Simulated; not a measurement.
The numbers below are computed, except where a source is named.
Species: the manganese ion Mn+. Configuration: [Ar] 3d4 4s1 4d1 (not the ground configuration). Code: a radial shooting solver on a logarithmic mesh with Libxc functionals. Model: scalar-relativistic Kohn-Sham, XLYP, spin-polarised, spherical densities, finite nucleus; open shells are filled with parallel spins first; Fermi nuclear charge, rms radius 3.7057 fm.

X-ray form factor f0, the Fourier transform of the density (f0(0) = 24):

sin(theta)/lambda (1/angstrom),f0 (electrons)
0.05,23.210
0.1,21.710
0.15,20.204
0.2,18.690
0.25,17.171
0.3,15.697
0.4,13.037
0.5,10.895
0.6,9.302
0.8,7.387
1,6.354
1.25,5.393
1.5,4.488
2,2.967

Run time: the run behind this took 0.31 s of wall time on one thread of Arm Neoverse N1. The host was shared, so the time is rough.
